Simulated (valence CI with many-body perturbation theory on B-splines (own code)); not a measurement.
# E1 line list for At52+

Calculated by valence CI with perturbative core correlation (CI+MBPT): five valence electrons over a frozen Dirac-Fock core [Ar] 3d10, radial functions for each j: 11 s, 11 p, 10 d, 8 f, 5 g, 2 h, with the one-electron correlation potential Σ1 (screened to all orders), the two-electron term Σ2, the three-electron term Σ3, Breit, model QED; selected single and double excitations, second order for the rest, scaled by the run's own slope (own B-spline code, finite nucleus).

No measured spectrum was set against this ion. As an estimate, large intervals hold to a few tenths of a per cent, small ones and those within an open d or f shell to about a per cent. Among the levels kept, up to 2100 cm⁻¹ of a level comes from second order outside the variational space, and about a tenth of that is noise between levels of different J, which matters for small intervals.

Lines 151 to 200 of 576 in falling wavelength, among levels below 6662.9 × 10³ cm⁻¹, chosen from the strongest by gf and those to the six lowest levels. Wavelengths and rates use the calculated energies. Electric multipoles are in the length gauge with retardation, E1 and E2 with the static RPA response of the core. Weak lines are less certain than strong ones. Lines between different terms over intervals too small for the method are left out, as are lines whose strength nearly cancels. Where a level lies close to another of its J and parity, the split of strength between their lines is uncertain. The highest levels of a list are the least certain.

Levels are named by their leading jj configuration (3d3/2^4 stands for four electrons in 3d with j = 3/2), which in mixed levels can hold well under half, so a name can repeat and another be missing. Letters in brackets count levels of one name in rising energy.

```csv
λ vac (nm),Upper,Lower,A (s⁻¹),S (a.u.) with core polarisation,S without
5.258,(4s^2 4p1/2 4p3/2 4f7/2) J=9/2 [b],(4s^2 4p1/2 4p3/2 4d5/2) J=9/2,1.50e+11,1.08e-01,1.13e-01
5.250,(4s 4p1/2 4p3/2^2 4d5/2) J=3/2 [a],(4s 4p1/2 4p3/2^3) J=5/2,1.26e+11,3.60e-02,3.77e-02
5.248,(4s^2 4p1/2 4d3/2 4d5/2) J=7/2,(4s^2 4p1/2 4p3/2 4d3/2) J=7/2,9.53e+10,5.44e-02,5.70e-02
5.241,(4s^2 4p1/2 4p3/2 4f7/2) J=11/2,(4s^2 4p1/2 4p3/2 4d5/2) J=9/2,3.14e+11,2.68e-01,2.80e-01
5.239,(4s 4p1/2^2 4d3/2 4d5/2) J=7/2 [a],(4s 4p1/2^2 4p3/2 4d3/2) J=7/2,4.61e+10,2.62e-02,2.74e-02
5.236,(4s 4p1/2 4p3/2^2 4d5/2) J=1/2 [a],(4s 4p1/2 4p3/2^3) J=3/2 [a],1.77e+11,2.51e-02,2.63e-02
5.225,(4s^2 4p1/2 4d5/2^2) J=3/2,(4s^2 4p1/2 4p3/2 4d5/2) J=1/2,4.39e+11,1.24e-01,1.29e-01
5.208,(4s^2 4p1/2 4p3/2 4d5/2) J=5/2 [a],(4s^2 4p1/2 4p3/2^2) J=5/2,1.95e+11,8.14e-02,8.52e-02
5.206,(4s 4p1/2 4p3/2^2 4d5/2) J=7/2 [b],(4s 4p1/2 4p3/2^3) J=5/2,3.93e+10,2.19e-02,2.29e-02
5.202,(4s 4p1/2^2 4p3/2 4f5/2) J=7/2 [b],(4s 4p1/2^2 4p3/2 4d5/2) J=5/2 [a],3.96e+10,2.20e-02,2.30e-02
5.202,(4s 4p1/2^2 4p3/2 4f7/2) J=11/2,(4s 4p1/2^2 4p3/2 4d5/2) J=9/2,3.15e+11,2.62e-01,2.74e-01
5.201,(4s 4p1/2^2 4d3/2 4d5/2) J=1/2,(4s 4p1/2^2 4p3/2 4d3/2) J=1/2 [b],3.05e+11,4.23e-02,4.43e-02
5.199,(4s 4p1/2^2 4d5/2^2) J=9/2 [b],(4s 4p1/2^2 4p3/2 4d5/2) J=7/2 [b],4.24e+11,2.94e-01,3.07e-01
5.194,(4s^2 4p1/2 4d5/2^2) J=5/2,(4s^2 4p1/2 4p3/2 4d5/2) J=3/2 [b],4.37e+11,1.81e-01,1.90e-01
5.185,(4s^2 4p1/2 4d5/2^2) J=3/2,(4s^2 4p1/2 4p3/2 4d5/2) J=3/2 [b],8.81e+10,2.43e-02,2.54e-02
5.185,(4s^2 4p1/2 4p3/2 4f7/2) J=9/2 [a],(4s^2 4p1/2 4p3/2 4d5/2) J=7/2 [a],3.33e+11,2.29e-01,2.39e-01
5.174,(4s 4p1/2^2 4p3/2 4f7/2) J=9/2,(4s 4p1/2^2 4p3/2 4d5/2) J=7/2 [a],3.16e+11,2.16e-01,2.26e-01
5.171,(4s 4p1/2^2 4d3/2 4d5/2) J=5/2 [b],(4s 4p1/2^2 4p3/2 4d3/2) J=3/2 [b],1.53e+11,6.26e-02,6.55e-02
5.170,(4s^2 4p1/2 4p3/2 4f7/2) J=5/2 [b],(4s^2 4p1/2 4p3/2 4d5/2) J=5/2 [a],3.14e+11,1.29e-01,1.35e-01
5.167,(4s^2 4p1/2 4p3/2 4f7/2) J=3/2,(4s^2 4p1/2 4p3/2 4d5/2) J=5/2 [a],6.45e+10,1.76e-02,1.84e-02
5.167,(4s^2 4p1/2 4p3/2 4f5/2) J=7/2 [a],(4s^2 4p1/2 4p3/2 4d3/2) J=5/2 [b],6.21e+10,3.38e-02,3.55e-02
5.167,(4s^2 4p1/2 4d3/2 4d5/2) J=9/2,(4s^2 4p1/2 4p3/2 4d3/2) J=7/2,1.56e+11,1.06e-01,1.11e-01
5.165,(4s 4p1/2^2 4d5/2^2) J=5/2,(4s 4p1/2^2 4p3/2 4d5/2) J=3/2 [a],1.46e+11,5.95e-02,6.21e-02
5.162,(4s^2 4p1/2 4d3/2 4d5/2) J=5/2 [b],(4s^2 4p1/2 4p3/2 4d3/2) J=3/2 [b],1.20e+11,4.89e-02,5.13e-02
5.158,(4s^2 4p1/2 4p3/2 4f5/2) J=5/2 [a],(4s^2 4p1/2 4p3/2 4d3/2) J=5/2 [b],5.70e+10,2.32e-02,2.42e-02
5.152,(4s 4p1/2^2 4d5/2^2) J=9/2 [a],(4s 4p1/2^2 4p3/2 4d5/2) J=9/2,1.58e+11,1.07e-01,1.12e-01
5.151,(4s 4p1/2^2 4d3/2 4d5/2) J=3/2 [b],(4s 4p1/2^2 4p3/2 4d3/2) J=3/2 [b],1.87e+11,5.06e-02,5.30e-02
5.127,(4s^2 4p1/2 4d5/2^2) J=9/2,(4s^2 4p1/2 4p3/2 4d5/2) J=7/2 [b],9.11e+11,6.06e-01,6.34e-01
5.126,(4s^2 4p1/2 4d5/2^2) J=5/2,(4s^2 4p1/2 4p3/2 4d5/2) J=7/2 [b],1.30e+11,5.18e-02,5.43e-02
5.121,(4s^2 4p1/2 4p3/2 4d5/2) J=3/2 [a],(4s^2 4p1/2 4p3/2^2) J=3/2,2.63e+11,6.98e-02,7.31e-02
5.116,(4s^2 4p1/2 4d3/2 4d5/2) J=5/2 [b],(4s^2 4p1/2 4p3/2 4d3/2) J=5/2 [b],4.32e+10,1.71e-02,1.79e-02
5.115,(4s^2 4p1/2 4d5/2^2) J=7/2,(4s^2 4p1/2 4p3/2 4d5/2) J=7/2 [b],5.83e+10,3.08e-02,3.23e-02
5.115,(4s 4p1/2^2 4d3/2 4d5/2) J=9/2,(4s 4p1/2^2 4p3/2 4d3/2) J=7/2,1.24e+11,8.20e-02,8.60e-02
5.113,(4s^2 4p1/2 4p3/2 4f7/2) J=3/2,(4s^2 4p1/2 4p3/2 4d5/2) J=3/2 [a],3.53e+11,9.31e-02,9.75e-02
5.106,(4s 4p1/2^2 4p3/2 4d5/2) J=5/2 [a],(4s 4p1/2^2 4p3/2^2) J=5/2,3.05e+11,1.20e-01,1.26e-01
5.101,(4s^2 4p1/2 4d3/2 4d5/2) J=7/2,(4s^2 4p1/2 4p3/2 4d3/2) J=5/2 [a],1.94e+11,1.02e-01,1.07e-01
5.099,(4s^2 4p1/2 4d5/2^2) J=3/2,(4s^2 4p1/2 4p3/2 4d5/2) J=5/2 [b],8.55e+10,2.24e-02,2.34e-02
5.098,(4s 4p1/2^2 4d3/2 4d5/2) J=7/2 [a],(4s 4p1/2^2 4p3/2 4d3/2) J=5/2 [a],2.06e+11,1.08e-01,1.13e-01
5.096,(4s^2 4p1/2 4p3/2 4f7/2) J=9/2 [b],(4s^2 4p1/2 4p3/2 4d5/2) J=7/2 [a],5.74e+10,3.75e-02,3.92e-02
5.095,(4s^2 4p1/2 4d5/2^2) J=7/2,(4s^2 4p1/2 4p3/2 4d5/2) J=5/2 [b],1.03e+12,5.36e-01,5.61e-01
5.090,(4s^2 4p1/2 4p3/2 4f5/2) J=7/2 [c],(4s^2 4p1/2 4p3/2 4d5/2) J=7/2 [a],8.14e+10,4.24e-02,4.44e-02
5.083,(4s^2 4p1/2 4d5/2^2) J=1/2,(4s^2 4p1/2 4p3/2 4d5/2) J=1/2,2.43e+11,3.15e-02,3.30e-02
5.076,(4s^2 4p1/2 4d3/2 4d5/2) J=5/2 [a],(4s^2 4p1/2 4p3/2 4d3/2) J=3/2 [a],1.62e+11,6.26e-02,6.56e-02
5.073,(4s^2 4p1/2^2 4d5/2) J=5/2,(4s^2 4p1/2^2 4p3/2) J=3/2,4.26e+11,1.65e-01,1.72e-01
5.071,(4s 4p1/2^2 4p3/2 4f7/2) J=7/2 [b],(4s 4p1/2^2 4p3/2 4d5/2) J=5/2 [a],6.97e+10,3.59e-02,3.75e-02
5.068,(4s^2 4p1/2 4p3/2 4d5/2) J=5/2 [a],(4s^2 4p1/2 4p3/2^2) J=3/2,7.47e+10,2.88e-02,3.01e-02
5.067,(4s^2 4p1/2 4d3/2 4d5/2) J=3/2 [b],(4s^2 4p1/2 4p3/2 4d3/2) J=1/2 [b],2.25e+11,5.77e-02,6.05e-02
5.063,(4s 4p1/2^2 4d3/2 4d5/2) J=5/2 [a],(4s 4p1/2^2 4p3/2 4d3/2) J=3/2 [a],2.21e+11,8.48e-02,8.88e-02
5.061,(4s 4p1/2^2 4p3/2 4d5/2) J=1/2,(4s 4p1/2^2 4p3/2^2) J=1/2,5.38e+11,6.88e-02,7.21e-02
5.060,(4s 4p1/2 4p3/2^2 4d5/2) J=3/2 [b],(4s 4p1/2 4p3/2^3) J=5/2,1.90e+11,4.85e-02,5.09e-02
```

Time and hardware: the run behind this needed 4.1 min on one thread of Intel Xeon 6975P-C (Granite Rapids). The host was shared with other jobs, which can slow a run.
